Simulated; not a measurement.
Values are calculated unless marked as measured or tabulated.
Np+, 92 electrons, occupied as [Rn] 5f4 6d1 7s1.

Code: a radial shooting solver on a logarithmic mesh with Libxc functionals. Model: Dirac Kohn-Sham, LDA (Slater exchange, Perdew-Wang correlation), spin-unpolarised, spherical densities, point nucleus; open shells are shared between the two j in proportion to 2j + 1.

Energy parts (eV):
| part | energy |
|---|---|
| total | -785449.19 |
| kinetic | 969620.67 |
| electron-nucleus | -2034058.36 |
| Hartree | 291877.67 |
| exchange-correlation | -12889.17 |

Orbitals (lengths in bohr, moments of r in powers of bohr; r(90%) holds 90 % of the orbital's charge):
\begin{tabular}{lrrr}
orbital & occ. & eigenvalue (eV) & r(90%) \\ \hline
1s1/2 & 2 & -118857.8 & 0.0249 \\
2s1/2 & 2 & -22295.63 & 0.0880 \\
2p1/2 & 2 & -21506.31 & 0.0762 \\
2p3/2 & 4 & -17468.34 & 0.0899 \\
3s1/2 & 2 & -5652.883 & 0.214 \\
3p1/2 & 2 & -5294.469 & 0.206 \\
3p3/2 & 4 & -4361.478 & 0.232 \\
3d3/2 & 4 & -3796.528 & 0.207 \\
3d5/2 & 6 & -3608.357 & 0.214 \\
4s1/2 & 2 & -1454.227 & 0.451 \\
4p1/2 & 2 & -1292.482 & 0.454 \\
4p3/2 & 4 & -1047.633 & 0.505 \\
4d3/2 & 4 & -790.8304 & 0.512 \\
4d5/2 & 6 & -745.9723 & 0.528 \\
4f5/2 & 6 & -407.9608 & 0.534 \\
4f7/2 & 8 & -396.1582 & 0.542 \\
5s1/2 & 2 & -330.7344 & 0.922 \\
5p1/2 & 2 & -267.3339 & 0.966 \\
5p3/2 & 4 & -208.2063 & 1.08 \\
5d3/2 & 4 & -115.6102 & 1.23 \\
5d5/2 & 6 & -106.8270 & 1.27 \\
6s1/2 & 2 & -56.1404 & 2.04 \\
6p1/2 & 2 & -37.6741 & 2.31 \\
6p3/2 & 4 & -27.9711 & 2.68 \\
5f5/2 & 1.71429 & -11.0373 & 2.24 \\
5f7/2 & 2.28571 & -10.0646 & 2.33 \\
7s1/2 & 1 & -9.7224 & 5.28 \\
6d3/2 & 0.4 & -8.5067 & 4.34 \\
6d5/2 & 0.6 & -7.8864 & 4.56 \\
\end{tabular}

The highest occupied level is 6d5/2 at -7.886 eV. Summed over all electrons, <r^2> = 78.59 bohr^2, which gives a Langevin (diamagnetic) susceptibility term of -62.2 x 10^-6 cm^3/mol. The density falls to 0.001 e/bohr^3 at r = 4.74 bohr. For comparison, the ionisation energy in NIST's Atomic Spectra Database is 11.5 eV (semi-empirical). In exact Kohn-Sham theory the highest level is minus the ionisation energy, but local and semilocal functionals leave it too shallow, through self-interaction and a potential that decays too fast; potentials with the right tail come closer.

Beside tabulated values, note that spin-unpolarised runs miss the spin-polarisation part of the exchange energy of open shells.

Time and hardware: the calculation behind this took 0.32 s of wall time on one thread (processor not recorded).
